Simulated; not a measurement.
Born–Oppenheimer molecular dynamics of CH7ClF2Si (12 atoms, charge 0, multiplicity 1). It starts at the highest image of a converged band. Of that band: The profile has 2 maxima (images 2, 5) with wells between them (image 4): this band takes more than one step, which may be the mechanism or a detour left from its start path. A structure lower than the last end lies on the path between it and the top, so the climb from that side starts below the end, which may itself be a saddle point or a shallow side well. Neighbouring images differ by up to 2.4 eV, so the band resolves the path poorly. A vibrational analysis at the climbing image gives one clearly imaginary mode, 1256i cm⁻¹: a first-order saddle point.

All numbers below come from UKS PBE0-D4/def2-SVP.

```
ensemble                      : NVE (velocity Verlet)
time step                     : 0.5 fs
steps asked                   : 200
starting velocities drawn for : 300 K
seed                          : 9348
```

Frames 5 fs apart, positions in Å, forces in eV/Å.

Velocities at 5.0 fs (Å/ps):

```
Si 0.48 3.12 -0.50
C 1.36 -6.00 2.47
H 13.62 -15.57 11.94
H -10.71 16.97 -5.79
Cl -3.69 0.71 -0.89
H 16.10 -10.70 4.35
F 7.21 2.90 -0.08
H 3.73 -4.09 -6.73
F -2.01 -3.44 0.72
H -7.02 -10.80 -4.72
H -5.00 -15.38 -4.09
H -8.29 9.46 8.87
```

```xyz
12
Properties=species:S:1:pos:R:3:forces:R:3 time_fs=5.0 energy_less_start_eV=0.130 T=200
Si -0.608 0.726 -0.632 1.06 0.20 0.18
C 0.710 -0.901 -0.386 -0.02 -0.25 -0.22
H 0.292 0.942 -1.858 -0.52 0.15 0.40
H -1.934 0.445 -1.166 -0.43 -0.23 -0.21
Cl -0.391 2.562 0.295 0.08 0.18 -0.10
H -0.465 0.014 1.758 1.08 0.27 0.02
F -1.312 0.096 1.049 -1.12 -0.22 -0.68
H 0.829 -0.315 0.739 -0.57 0.44 0.00
F 0.659 0.016 1.964 0.23 -0.21 0.51
H 1.592 -0.725 -1.012 0.08 -0.18 0.15
H 0.798 -1.779 0.285 0.15 -0.12 -0.21
H -0.095 -1.257 -1.066 -0.02 -0.03 0.16
12
Properties=species:S:1:pos:R:3:forces:R:3 time_fs=10.0 energy_less_start_eV=0.000 T=301
Si -0.604 0.742 -0.633 -1.54 -0.12 1.32
C 0.717 -0.935 -0.372 0.27 -0.75 0.17
H 0.313 0.891 -1.774 0.11 0.30 -0.33
H -1.991 0.509 -1.206 0.63 -0.10 0.09
Cl -0.409 2.567 0.290 0.24 0.50 -0.08
H -0.298 -0.003 1.784 -1.18 0.27 0.04
F -1.283 0.109 1.042 -1.00 -0.02 -1.89
H 0.790 -0.302 0.654 -0.12 -0.10 -1.23
F 0.652 -0.002 1.973 2.49 0.06 1.89
H 1.580 -0.798 -1.028 0.09 -0.07 0.04
H 0.791 -1.860 0.234 0.11 -0.04 -0.12
H -0.149 -1.214 -1.009 -0.11 0.06 0.08
12
Properties=species:S:1:pos:R:3:forces:R:3 time_fs=15.0 energy_less_start_eV=-0.249 T=493
Si -0.611 0.758 -0.623 -1.46 0.46 1.26
C 0.728 -0.988 -0.364 -0.01 -2.47 -2.28
H 0.346 0.902 -1.744 0.12 0.08 -0.02
H -1.937 0.541 -1.236 -0.05 -0.25 -0.14
Cl -0.425 2.575 0.285 0.25 0.75 -0.01
H -0.302 0.041 1.823 1.02 -0.03 0.36
F -1.267 0.122 1.012 -1.00 0.03 -2.27
H 0.724 -0.254 0.401 0.57 1.02 1.56
F 0.672 -0.020 2.004 0.51 0.25 1.48
H 1.583 -0.884 -1.034 -0.12 0.12 -0.21
H 0.808 -1.948 0.164 -0.05 0.15 0.48
H -0.216 -1.162 -0.933 0.24 -0.12 -0.20
12
Properties=species:S:1:pos:R:3:forces:R:3 time_fs=20.0 energy_less_start_eV=-0.573 T=744
Si -0.631 0.777 -0.602 -0.80 0.20 0.61
C 0.739 -1.074 -0.384 0.07 1.11 0.24
H 0.397 0.934 -1.718 -0.31 -0.13 0.49
H -1.889 0.519 -1.302 -0.36 -0.18 -0.25
Cl -0.440 2.588 0.280 0.20 1.19 0.17
H -0.206 0.083 1.921 -0.95 0.04 -0.14
F -1.263 0.135 0.955 -0.32 -0.01 -1.82
H 0.785 -0.139 0.325 0.58 -2.01 -0.54
F 0.705 -0.035 2.055 1.85 0.11 1.45
H 1.565 -0.951 -1.090 -0.14 -0.17 -0.24
H 0.817 -2.003 0.197 -0.04 0.34 0.41
H -0.238 -1.145 -0.906 0.20 -0.49 -0.38
12
Properties=species:S:1:pos:R:3:forces:R:3 time_fs=25.0 energy_less_start_eV=-1.008 T=1080
Si -0.658 0.797 -0.577 -1.71 -0.25 -0.44
C 0.752 -1.151 -0.409 0.24 -1.66 -1.38
H 0.399 0.936 -1.596 0.31 -0.16 -0.03
H -1.899 0.462 -1.407 0.50 0.23 0.39
Cl -0.454 2.609 0.276 0.08 1.49 0.30
H -0.195 0.123 2.005 1.59 -0.39 0.04
F -1.263 0.148 0.875 0.01 -0.44 -0.61
H 0.968 -0.339 0.222 -0.01 1.58 1.22
F 0.755 -0.048 2.123 -1.12 0.46 0.56
H 1.518 -1.065 -1.195 0.05 -0.64 0.14
H 0.819 -1.988 0.306 0.08 -0.18 -0.47
H -0.213 -1.227 -0.950 -0.01 -0.03 0.30
12
Properties=species:S:1:pos:R:3:forces:R:3 time_fs=30.0 energy_less_start_eV=-1.135 T=1179
Si -0.698 0.816 -0.556 0.10 0.69 -2.10
C 0.773 -1.244 -0.447 1.37 0.42 1.24
H 0.457 0.902 -1.471 0.14 -0.11 -0.03
H -1.825 0.450 -1.445 -0.24 0.23 -0.10
Cl -0.467 2.640 0.274 -0.09 1.52 0.30
H -0.065 0.116 2.076 -2.29 0.37 -0.37
F -1.264 0.154 0.788 -0.33 -1.40 1.52
H 1.122 -0.387 0.243 -1.00 -0.78 -1.33
F 0.804 -0.057 2.200 2.43 -0.31 0.71
H 1.488 -1.314 -1.277 0.27 -0.27 0.24
H 0.836 -2.019 0.327 0.02 -0.71 -0.46
H -0.204 -1.318 -0.941 -0.38 0.33 0.38
12
Properties=species:S:1:pos:R:3:forces:R:3 time_fs=35.0 energy_less_start_eV=-1.347 T=1342
Si -0.738 0.842 -0.553 1.60 2.20 -3.69
C 0.815 -1.342 -0.471 -0.48 -3.11 -0.60
H 0.541 0.843 -1.345 -0.45 -0.07 0.29
H -1.799 0.495 -1.502 -0.45 0.27 -0.28
Cl -0.480 2.681 0.273 -0.29 1.13 0.13
H -0.067 0.114 2.114 1.64 -0.41 0.28
F -1.269 0.143 0.721 -0.84 -2.28 3.22
H 1.107 -0.495 0.078 0.65 1.14 0.72
F 0.862 -0.066 2.283 -1.65 0.44 -0.23
H 1.500 -1.614 -1.300 -0.27 0.57 0.17
H 0.855 -2.189 0.240 -0.08 0.10 -0.06
H -0.241 -1.344 -0.844 0.61 0.02 0.06
12
Properties=species:S:1:pos:R:3:forces:R:3 time_fs=40.0 energy_less_start_eV=-1.635 T=1565
Si -0.766 0.885 -0.579 -0.33 1.79 -2.01
C 0.854 -1.483 -0.496 0.39 0.18 1.08
H 0.547 0.765 -1.174 0.25 -0.08 -0.32
H -1.856 0.608 -1.606 0.38 0.43 0.44
Cl -0.496 2.730 0.274 -0.39 0.62 -0.07
H 0.029 0.070 2.164 -0.38 -0.03 -0.11
F -1.284 0.105 0.691 -0.32 -1.48 1.75
H 1.180 -0.504 -0.029 0.27 -1.80 -0.10
F 0.914 -0.072 2.366 0.29 0.05 0.03
H 1.480 -1.806 -1.318 0.11 0.46 -0.80
H 0.863 -2.358 0.156 0.13 0.14 0.80
H -0.195 -1.363 -0.748 -0.39 -0.28 -0.68
12
Properties=species:S:1:pos:R:3:forces:R:3 time_fs=45.0 energy_less_start_eV=-2.089 T=1915
Si -0.795 0.943 -0.622 0.29 0.49 1.29
C 0.896 -1.637 -0.510 -0.56 -1.64 -1.12
H 0.583 0.670 -1.059 -0.26 0.03 -0.29
H -1.854 0.814 -1.634 -0.16 0.13 -0.11
Cl -0.514 2.783 0.274 -0.40 0.14 -0.26
H 0.091 0.016 2.204 -0.67 -0.01 -0.27
F -1.302 0.049 0.681 0.38 0.17 -0.61
H 1.343 -0.766 -0.093 0.45 0.71 0.79
F 0.968 -0.077 2.449 0.53 0.00 0.05
H 1.451 -1.889 -1.451 -0.40 -0.03 0.67
H 0.899 -2.479 0.210 0.20 0.24 -0.27
H -0.172 -1.448 -0.775 0.59 -0.23 0.13
12
Properties=species:S:1:pos:R:3:forces:R:3 time_fs=50.0 energy_less_start_eV=-1.928 T=1792
Si -0.822 1.005 -0.654 0.41 -0.54 2.71
C 0.934 -1.809 -0.535 1.40 1.04 0.97
H 0.562 0.584 -1.018 -0.57 0.17 -0.30
H -1.878 1.056 -1.675 -0.15 -0.12 -0.07
Cl -0.535 2.837 0.272 -0.30 -0.22 -0.31
H 0.113 -0.059 2.208 1.78 -0.10 0.52
F -1.317 -0.006 0.666 0.64 1.31 -1.89
H 1.556 -0.996 -0.042 -1.14 -0.36 -0.60
F 1.021 -0.082 2.530 -1.96 0.07 -0.81
H 1.375 -1.991 -1.502 0.72 -0.84 -0.36
H 0.977 -2.581 0.231 -0.05 -0.84 -0.37
H -0.084 -1.569 -0.786 -0.77 0.40 0.50
12
Properties=species:S:1:pos:R:3:forces:R:3 time_fs=55.0 energy_less_start_eV=-2.012 T=1857
Si -0.847 1.064 -0.665 -1.27 -0.72 2.49
C 0.989 -1.972 -0.551 -0.60 -0.97 -0.56
H 0.439 0.530 -1.054 0.42 -0.03 -0.49
H -1.924 1.267 -1.720 0.44 -0.40 0.58
Cl -0.557 2.890 0.269 -0.12 -0.42 -0.23
H 0.257 -0.146 2.237 -2.09 -0.18 -0.99
F -1.323 -0.044 0.627 0.63 1.92 -2.23
H 1.587 -1.218 -0.067 0.31 0.81 0.12
F 1.067 -0.086 2.607 1.90 0.16 0.72
H 1.409 -2.247 -1.556 -0.19 0.15 0.78
H 1.043 -2.831 0.152 -0.25 0.06 -0.52
H -0.073 -1.637 -0.680 0.83 -0.39 0.30
12
Properties=species:S:1:pos:R:3:forces:R:3 time_fs=60.0 energy_less_start_eV=-1.992 T=1841
Si -0.880 1.115 -0.654 0.33 -1.47 2.08
C 1.041 -2.148 -0.571 0.70 0.19 1.39
H 0.369 0.486 -1.188 -0.24 0.44 0.03
H -1.902 1.391 -1.656 -0.51 -0.30 -0.16
Cl -0.581 2.940 0.263 0.06 -0.49 -0.05
H 0.298 -0.243 2.212 1.31 0.25 0.77
F -1.322 -0.059 0.561 0.51 1.97 -1.78
H 1.642 -1.328 -0.097 0.06 -0.94 -0.24
F 1.115 -0.090 2.684 -1.49 -0.27 -1.02
H 1.433 -2.486 -1.513 -0.01 0.53 -1.15
H 1.062 -3.089 -0.010 0.09 0.17 0.74
H 0.035 -1.765 -0.522 -0.81 -0.08 -0.61
```

Of the whole run (100 fs, mean temperature of the second half 1797 K): The conserved energy stayed within 0.14 meV per atom of its start (net change -0.023 meV per atom), so the integration is sound. The system heated up, since it started high on the potential surface and ran downhill. A run of 0.1 ps of so small a system gives no equilibrium averages. The orbitals stay closed-shell, which can raise the energy where a bond breaks towards radicals; this wasn't checked here.

Time of the run: 15 min on 4 threads of Arm Neoverse N1 (shared host), peak memory 0.39 GiB.
